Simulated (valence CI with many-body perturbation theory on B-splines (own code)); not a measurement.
**Hyperfine factors and g values of Mc LXXVII**

Method: relativistic CI+MBPT: three valence electrons over a frozen Dirac-Fock core [Kr], radial functions for each j: 7 s, 7 p, 8 d, 6 f, 4 g, 1 h, with the one-electron correlation potential Σ1 (screened to all orders), the two-electron term Σ2, the three-electron term Σ3, Breit, model QED; selected single and double excitations, second order for the rest, scaled by the run's own slope (own B-spline code, finite nucleus).

No measured spectrum was set against this ion. As an estimate, large intervals hold to a few tenths of a per cent, small ones and those within an open d or f shell to about a per cent. Excitations out of the core, of the other parity, are not computed and may begin above about 262 eV (a cautious bound); beyond it only levels of the ground parity were kept, without lifetimes. The start configuration was taken from a lighter ion of the sequence.

A/g_I is the dipole constant over the nuclear g factor μ/I (μ in nuclear magnetons, uniformly magnetised nucleus), B/Q the quadrupole constant per barn. Both hold the static response of the core; the bare values leave it out. Large factors of s and p1/2 electrons are usually good to 5 to 10 %; those of open d and f shells near neutrality can be off by tens of per cent, and small factors of p3/2, d and f electrons come from cancelling terms and can be off by a factor of two or in sign, in half-filled shells by more. B is blank for J = 1/2, where it vanishes, and for nearly pure S terms. Energies count from the lowest level.

Levels are named by their leading jj configuration (3d3/2^4 stands for four electrons in 3d with j = 3/2), which in mixed levels can hold well under half, so a name can repeat and another be missing. Letters in brackets count levels of one name in rising energy.

| Level | E (eV) | g | A/g_I (MHz) | A/g_I bare | B/Q (MHz/b) | B/Q bare |
| --- | --- | --- | --- | --- | --- | --- |
| (4d3/2^3) J=3/2 | 0.00 | 0.766 | 174000 | 174000 | -148000 | -144000 |
| (4d3/2^2 4d5/2) J=5/2 [a] | 176.29 | 1.059 | 92700 | 95400 | -84300 | -82400 |
| (4d3/2^2 4d5/2) J=3/2 | 180.08 | 1.140 | 72000 | 75700 | -13800 | -13100 |
| (4d3/2^2 4d5/2) J=9/2 | 183.53 | 1.013 | 108000 | 111000 | 137000 | 130000 |
| (4d3/2^2 4d5/2) J=7/2 | 184.23 | 1.022 | 105000 | 107000 | 60200 | 57100 |
| (4d3/2^2 4d5/2) J=1/2 | 184.24 | 1.749 | -100000 | -90300 |  |  |
| (4d3/2^2 4d5/2) J=5/2 [b] | 202.28 | 1.183 | 60400 | 64500 | 233000 | 224000 |
| (4d3/2 4d5/2^2) J=7/2 [a] | 358.71 | 1.142 | 68400 | 71800 | -38200 | -37400 |
| (4d3/2 4d5/2^2) J=9/2 | 362.78 | 1.121 | 76700 | 80100 | 19600 | 17300 |
| (4d3/2 4d5/2^2) J=3/2 [a] | 365.90 | 1.079 | 90400 | 93500 | -123000 | -118000 |
| (4d3/2 4d5/2^2) J=5/2 [a] | 368.11 | 1.342 | 9490 | 14700 | 128000 | 122000 |
| (4d3/2 4d5/2^2) J=1/2 | 368.21 | 1.563 | -57600 | -50700 |  |  |
| (4d3/2 4d5/2^2) J=11/2 | 369.40 | 1.077 | 88700 | 91600 | 263000 | 253000 |
| (4d3/2 4d5/2^2) J=7/2 [b] | 375.49 | 1.064 | 93600 | 96500 | 59800 | 58600 |
| (4d3/2 4d5/2^2) J=5/2 [b] | 376.28 | 1.056 | 97600 | 101000 | -44100 | -42400 |
| (4d3/2 4d5/2^2) J=3/2 [b] | 390.99 | 0.833 | 161000 | 162000 | 182000 | 176000 |

The run behind this took 26 s of wall time on one thread of Intel Xeon at 2.3 GHz. The host was shared with other jobs.
